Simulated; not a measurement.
Question: Rg, configuration [Rn] 5f14 6d8 7s1 6f2 (a chosen configuration; the ground configuration is not known). Calculated with a radial shooting solver on a logarithmic mesh with Libxc functionals: scalar-relativistic Kohn-Sham, BLYP, spin-polarised, spherical densities, point nucleus; open shells are filled with parallel spins first (spin-orbit coupling, left out, can overturn this in heavy ions). Some entries of the table are withheld. Estimate them.

orbital  occ.  eigenvalue (hartree)  <r^2> (bohr^2)
1s up       1             -6944.940       0.0001430
1s down     1             -6944.939       0.0001430
2s up       1             -1408.281        0.002086
2s down     1             -1408.278        0.002086
2p up       3             -1056.325        0.002181
2p down     3             -1056.322        0.002181
3s up       1             -376.3961         0.01361
3s down     1             -376.3946         0.01361
3p up       3             -282.6040         0.01640
3p down     3             -282.6025         0.01640
3d up       5             -226.3107         0.01400
3d down     5             -226.3084         0.01400
4s up       1             -107.1203         0.06091
4s down     1             -107.1174         0.06091
4p up       3             -76.85761         0.07747
4p down     3             -76.85494         0.07747
4d up       5             -55.43648         0.08359
4d down     5             -55.43336         0.08359
4f up       7             -35.39062         0.07580
4f down     7             -35.38762         0.07579
5s up       1             -27.78352          0.2360
5s down     1             -27.77719          0.2360
5p up       3             -17.77155          0.3189
5p down     3             -17.76571          0.3189
5d up       5             -10.01629          0.4115
5d down     5             -10.01017          0.4113
6s up       1              -5.29492          0.9966
6s down     1              -5.27406          0.9921
5f up       7              -2.92044          0.6216
5f down     7              -2.90982          0.6184
6p up       3              -2.66672           1.593
6p down     3              -2.62748           1.579
6d up       5                   (1)           3.306
7s up       1              -0.78164           5.777
6d down     3                   (2)           3.338
7s down     0              -0.72876           5.985
7p up       0              -0.33869           11.55
7p down     0              -0.31308           12.35
7d up       0              -0.07944           48.73
6f up       2              -0.01820           118.7

Answer: 
(1) 6d up eigenvalue (hartree): -0.78600
(2) 6d down eigenvalue (hartree): -0.72996

Cost: the calculation behind this took 0.49 s (wall time) on one thread (processor not recorded).
